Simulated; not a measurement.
Input:

Input:
```yaml
crystal:
  periodic: [false, false, false]
  atoms:
    - {symbol: C, position_ang: [-1.34361278, 0.05966313, -0.07697679]}
    - {symbol: C, position_ang: [-0.72084095, -1.30222511, -0.05366707]}
    - {symbol: C, position_ang: [0.60079069, -1.36266177, 0.02203418]}
    - {symbol: C, position_ang: [1.34345285, -0.06321322, 0.07693465]}
    - {symbol: S, position_ang: [0.05620745, 1.24769834, 0.01481050]}
    - {symbol: H, position_ang: [-1.91518948, 0.22956289, -0.99222903]}
    - {symbol: H, position_ang: [-2.01684264, 0.21323072, 0.76944572]}
    - {symbol: H, position_ang: [-1.35228589, -2.18149495, -0.09825461]}
    - {symbol: H, position_ang: [1.15058195, -2.29594815, 0.04510622]}
    - {symbol: H, position_ang: [1.92701238, 0.03288287, 0.99534433]}
    - {symbol: H, position_ang: [2.02866554, 0.04921504, -0.76633042]}
basis:
  gaussian:
    orbitals: cc-pVTZ-DK
magnetization: {spin_polarized: false}
correlation: {method: ccsd_t, electrons: outside_noble_gas}
```

Predict the final energy.

-554.59834 Eh (X2C-CCSD(T)/cc-pVTZ-DK). The basis has 238 functions.
